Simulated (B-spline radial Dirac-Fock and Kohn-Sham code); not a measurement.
Magnetic form factor of the 4f shell of Fm⁴⁶⁺

System: Fm⁴⁶⁺ in the configuration [Kr] 4d10 4f8.

Calculated with a radial finite-basis atomic code, using relativistic Hartree-Fock (Dirac-Fock) wave functions, averaged over the configuration. ⟨j_K⟩ is the integral of the 4f radial density with the spherical Bessel function j_K(4πsr), s = sin θ/λ.

Hund's rules give S = 3, L = 3, J = 6 for 4f8, so g = 1.500, and the dipole approximation is F = ⟨j0⟩ + C₂⟨j2⟩ with C₂ = (2 − g)/g = 0.333.

| s (Å⁻¹) | ⟨j0⟩ | ⟨j2⟩ | ⟨j4⟩ | ⟨j6⟩ | F (dipole) |
| --- | --- | --- | --- | --- | --- |
| 0 | 1.0000 | 0.0000 | 0.0000 | 0.0000 | 1.0000 |
| 0.04 | 0.9990 | 0.0004 | 0.0000 | 0.0000 | 0.9991 |
| 0.05 | 0.9984 | 0.0006 | 0.0000 | 0.0000 | 0.9986 |
| 0.07 | 0.9969 | 0.0013 | 0.0000 | 0.0000 | 0.9973 |
| 0.08 | 0.9959 | 0.0016 | 0.0000 | 0.0000 | 0.9965 |
| 0.1 | 0.9936 | 0.0026 | 0.0000 | 0.0000 | 0.9945 |
| 0.13 | 0.9892 | 0.0043 | 0.0000 | 0.0000 | 0.9907 |
| 0.16 | 0.9837 | 0.0065 | 0.0000 | 0.0000 | 0.9859 |
| 0.2 | 0.9747 | 0.0101 | 0.0000 | 0.0000 | 0.9780 |
| 0.25 | 0.9607 | 0.0156 | 0.0001 | 0.0000 | 0.9659 |
| 0.31 | 0.9402 | 0.0236 | 0.0002 | 0.0000 | 0.9481 |
| 0.39 | 0.9070 | 0.0365 | 0.0005 | 0.0000 | 0.9191 |
| 0.49 | 0.8570 | 0.0554 | 0.0013 | 0.0000 | 0.8754 |
| 0.61 | 0.7868 | 0.0811 | 0.0030 | 0.0001 | 0.8138 |
| 0.76 | 0.6882 | 0.1154 | 0.0066 | 0.0002 | 0.7267 |
| 0.94 | 0.5623 | 0.1553 | 0.0137 | 0.0008 | 0.6140 |
| 1.18 | 0.3980 | 0.1986 | 0.0281 | 0.0024 | 0.4642 |
| 1.47 | 0.2276 | 0.2273 | 0.0511 | 0.0069 | 0.3034 |

Radial moments of the shell: ⟨r²⟩ = 0.08693, ⟨r⁴⟩ = 0.01207, ⟨r⁶⟩ = 0.002459 in powers of bohr.
